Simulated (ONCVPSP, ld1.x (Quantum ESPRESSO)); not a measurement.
**Hardness and transferability of assorted potentials**

Generated with ld1.x 7.5 (TM, RRKJ, ultrasoft, PAW), atompaw 4.2 or ONCVPSP 4.0.1. The cutoff is in Ry: for ld1.x and atompaw files where the sum of valence levels is converged to 10 mRy in a Bessel basis, for ONCV files where the hardest occupied wave has 1 mHa per electron of residual kinetic energy. The error is the largest all-electron minus pseudo excitation energy over each file’s own four to seven test configurations (ionisations up to +4, promotions, holes and added fractions of an electron), all of which were solved. The labels leave out finer settings (local radius, basis sizes, second energies), which also bear on the numbers. Spin-polarised tests are not counted. The rows are a selection from randomly drawn settings: files with unsolved tests, undetermined cutoffs or missed reference levels are left out.

A true bound ghost makes a file unfit for plane-wave use even where its test errors are small: the radial tests pick states by their node count and pass the ghost by.

| element | potential | cutoff (Ry) | largest error (meV) | bound ghosts |
| --- | --- | --- | --- | --- |
| Co | RRKJ, LDA (PZ), scalar-relativistic, rc 2.50/3.60/1.45 (spd), local d, core correction yes, reference 3d7 4s2 4p0 | 120 | -1152 | s, p |
| As | TM, PBE, scalar-relativistic, rc 1.45/2.05/1.95 (spd), local p, core correction yes, reference 4s1.5 4p3.5 | 30 | -355 | d |
| Sr | ONCV, PBE, scalar-relativistic, rc 1.80/3.00/1.80 (spd), local d, core correction yes, reference 4s2 4p6 5s1 5p1, qcut 8.1/5.6/4.6, projectors 3/2/0 | 38 | -2.6 | none |
| Rh | ONCV, PBEsol, scalar-relativistic, rc 1.35/1.35/1.40 (spd), local smoothed, core correction yes, reference 4s2 4p6 4d8 5s1, qcut 9/11.5/8.1, projectors 2/2/1 | 79 | -1.8 | none |
| Pd | ONCV, LDA (Perdew-Wang 92), fully relativistic, rc 1.35/1.25/1.35 (spd), local smoothed, core correction no, reference 4s2 4p6 4d9, qcut 9.2/12.1/8.4, projectors 2/2/1 | 92 | +11 | none |
| Te | ONCV, PBEsol, fully relativistic, rc 1.55/1.75/0.95 (spd), local smoothed, core correction yes, reference 4d10 5s2 5p4, qcut 4.2/5.2/11.6, projectors 2/2/2 | 107 | -392 | s, p3/2, p1/2 |
| Pt | ONCV, LDA (Perdew-Zunger), scalar-relativistic, rc 1.45/1.50/1.55/0.85 (spdf), local smoothed, core correction no, reference 4f14 5s2 5p6 5d9 6s1, qcut 9.1/6.3/5.2/19.5, projectors 3/2/2/2 | 338 | -12 | none |
| At | ONCV, PBE, scalar-relativistic, rc 1.05/1.65/1.60 (spd), local smoothed, core correction yes, reference 5s2 5p6 5d10 6s2 6p3, qcut 9.2/9.7/9.2, projectors 2/2/2 | 96 | -15 | none |

**Question.** Fill in the row for V: ONCV, PBEsol, scalar-relativistic, rc 1.25/1.45/1.85 (spd), local smoothed, core correction yes, reference 3s2 3p6 3d3, qcut 9.1/10/9.8, projectors 2/3/2.

**Answer.** cutoff 63 Ry, largest error +81 meV, bound ghosts: none.

Timing: 9 timed runs behind this took 1.9 to 8.3 s of wall time each (median 5.4 s), on one thread (processor not recorded).
